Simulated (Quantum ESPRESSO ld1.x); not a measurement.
Input (ld1.x (Quantum ESPRESSO 7.5)):

```
 &input
    zed=102.0,
    iswitch=1,
    rel=2,
    dft='REVPBE',
    config='[Rn] 5f14',
    rel_dist='average',
    verbosity='high',
    lsmall=.true.,
    prefix='ld1',
    max_out_wfc=37,
    file_charge='ld1.rho',
 /
```

Command: `OMP_NUM_THREADS=1 ld1.x < ld1.in > ld1.out`

It prints (banner and zero overlaps left out):

```
     Program LD1 v.7.5 starts

     --------------------------- All-electron run ----------------------------

     dirac relativistic calculation

     atomic number is102.00
     dft =REVPBE   lsd =0 sic =0 latt =0  beta=0.20 tr2=1.0E-14
     Exchange-correlation= REVPBE
                           (   1   4   4   4   0   0   0)
     mesh =2155 r(mesh) = 100.18587 a.u. xmin = -8.00 dx = 0.00800
     1 Ry =  13.60569312 eV, c = 137.03599908

     n l j   nl                  e(Ry)          e(Ha)          e(eV)
     Spin orbit split results
     1 0 0.5 1S 1( 2.00)  -11026.082720727   -5513.041360364-150017.4978470
     2 0 0.5 2S 1( 2.00)   -2145.557975066   -1072.778987533 -29191.8033863
     2 1 0.5 2P 1( 2.00)   -2073.706599153   -1036.853299577 -28214.2156152
     2 1 1.5 2P 1( 4.00)   -1595.992569311    -797.996284656 -21714.5851246
     3 0 0.5 3S 1( 2.00)    -559.149982711    -279.574991355  -7607.6230745
     3 1 0.5 3P 1( 2.00)    -526.862580358    -263.431290179  -7168.3305863
     3 1 1.5 3P 1( 4.00)    -413.817540359    -206.908770180  -5630.2744630
     4 0 0.5 4S 1( 2.00)    -151.180339497     -75.590169748  -2056.9133054
     4 1 0.5 4P 1( 2.00)    -136.276497257     -68.138248629  -1854.1362016
     4 1 1.5 4P 1( 4.00)    -105.315803875     -52.657901937  -1432.8945085
     3 2 1.5 3D 1( 4.00)    -365.604856132    -182.802428066  -4974.3074768
     3 2 2.5 3D 1( 6.00)    -344.293752926    -172.146876463  -4684.3551465
     5 0 0.5 5S 1( 2.00)     -35.714898284     -17.857449142   -485.9259460
     5 1 0.5 5P 1( 2.00)     -29.525804259     -14.762902129   -401.7190320
     5 1 1.5 5P 1( 4.00)     -21.382464770     -10.691232385   -290.9232539
     4 2 1.5 4D 1( 4.00)     -82.564565018     -41.282282509  -1123.3481345
     4 2 2.5 4D 1( 6.00)     -77.149567805     -38.574783902  -1049.6733441
     6 0 0.5 6S 1( 2.00)      -5.783442501      -2.891721251    -78.6877439
     5 2 1.5 5D 1( 4.00)     -12.525783310      -6.262891655   -170.4219638
     5 2 2.5 5D 1( 6.00)     -11.335124581      -5.667562290   -154.2222266
     4 3 2.5 4F 1( 6.00)     -47.169211680     -23.584605840   -641.7698190
     4 3 3.5 4F 1( 8.00)     -45.647281987     -22.823640993   -621.0629106
     6 1 0.5 6P 1( 2.00)      -3.946134481      -1.973067241    -53.6898948
     6 1 1.5 6P 1( 4.00)      -2.723258256      -1.361629128    -37.0518161
     5 3 2.5 5F 1( 6.00)      -1.610871778      -0.805435889    -21.9170271
     5 3 3.5 5F 1( 8.00)      -1.438906743      -0.719453371    -19.5773236
     Averaged results
     1 0     1S 1( 2.00)  -11026.082720727   -5513.041360364-150017.4978470
     2 0     2S 1( 2.00)   -2145.557975066   -1072.778987533 -29191.8033863
     2 1     2P 1( 6.00)   -1755.230579258    -877.615289629 -23881.1286215
     3 0     3S 1( 2.00)    -559.149982711    -279.574991355  -7607.6230745
     3 1     3P 1( 6.00)    -451.499220359    -225.749610179  -6142.9598375
     4 0     4S 1( 2.00)    -151.180339497     -75.590169748  -2056.9133054
     4 1     4P 1( 6.00)    -115.636035002     -57.818017501  -1573.3084062
     3 2     3D 1(10.00)    -352.818194209    -176.409097104  -4800.3360786
     5 0     5S 1( 2.00)     -35.714898284     -17.857449142   -485.9259460
     5 1     5P 1( 6.00)     -24.096911266     -12.048455633   -327.8551799
     4 2     4D 1(10.00)     -79.315566690     -39.657783345  -1079.1432603
     6 0     6S 1( 2.00)      -5.783442501      -2.891721251    -78.6877439
     5 2     5D 1(10.00)     -11.811388072      -5.905694036   -160.7021215
     4 3     4F 1(14.00)     -46.299537570     -23.149768785   -629.9372999
     6 1     6P 1( 6.00)      -3.130883665      -1.565441832    -42.5978423
     5 3     5F 1(14.00)      -1.512606044      -0.756303022    -20.5800536

     final scf error:  2.2E-15 reached in  35 iterations

     Etot =  -73624.144185 Ry,  -36812.072092 Ha,-1001707.512219 eV

     Ekin =   97076.863435 Ry,   48538.431717 Ha, 1320798.013236 eV
     Encl = -196462.093139 Ry,  -98231.046569 Ha,-2673002.949548 eV
     Eh   =   26930.368801 Ry,   13465.184400 Ha,  366406.333592 eV
     Exc  =   -1169.283281 Ry,    -584.641641 Ha,  -15908.909498 eV
```

Run on one thread of a shared host, so times are rough (Intel(R) Xeon(R) Processor @ 2.60GHz): 0.76 s of CPU time, 2.1 s wall, 35 iterations on 2155 mesh points.
